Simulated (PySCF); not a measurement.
C₂H₅S (SMILES [CH2]SC), doublet, at a GFN2-xTB geometry; MP2/STO-3G run with PySCF.

Starting point, a job that works:

The PySCF input:
```python
from pyscf import gto, scf, mp

mol = gto.Mole()
mol.atom = '''
    C     1.41199167    0.00319862   -0.33553381
    S    -0.01253372   -0.27991522    0.55216316
    C    -1.25634495    0.39924910   -0.58861499
    H     2.31592011   -0.35974411    0.10918880
    H     1.44609666    0.84505224   -0.99891045
    H    -1.06384497    1.45716037   -0.74054147
    H    -1.20327042   -0.13665467   -1.53140821
    H    -2.22824214    0.25814347   -0.12804644
'''
mol.basis = 'sto-3g'
mol.spin = 1
mol.verbose = 4
mol.build()

mf = scf.UHF(mol)
mf.kernel()

pt = mp.MP2(mf)
pt.kernel()
print('E(MP2) = %.10f' % pt.e_tot)
```

It converges to -470.95758 Eh.

Edit:
```diff
 mf = scf.UHF(mol)
-mf.kernel()
```

**Question.** What does the program do after this edit?

**Answer.** The SCF wasn't run ahead of the correlated step. The program accepts it and gives the same energy as the correct input, -470.95758 Eh, so here the slip does no harm.

Edit:
```diff
 mol.basis = 'sto-3g'
-mol.spin = 1
+mol.spin = 2
 mol.build()
```

**Question.** What happens when this is run?

**Answer.** spin was given the multiplicity 2S+1, but PySCF reads 2S. The program stops before any SCF cycle: `RuntimeError: Electron number 33 and spin 2 are not consistent`.

Edit:
```diff
-    H    -1.06384497    1.45716037   -0.74054147
+H    -1.19859496    0.71662248   -0.63419293
```

**Question.** Predict the outcome of the edited job.

**Answer.** Atom 6 was placed far too close to atom 3. The run ends without an error, but with the wrong result: -467.88658 Eh against -470.95758 Eh for the correct input (3.07 Eh). Signs: nuclear repulsion 112.32 Eh in place of 104.34 Eh; MP2 correlation energy -0.1027 Eh in place of -0.1154 Eh.

Edit:
```diff
 mf = scf.UHF(mol)
+mf.max_cycle = 2
 mf.kernel()
```

**Question.** What does the program do after this edit?

**Answer.** The correlated step ran on an unconverged SCF. The run doesn't converge: `SCF not converged.`.
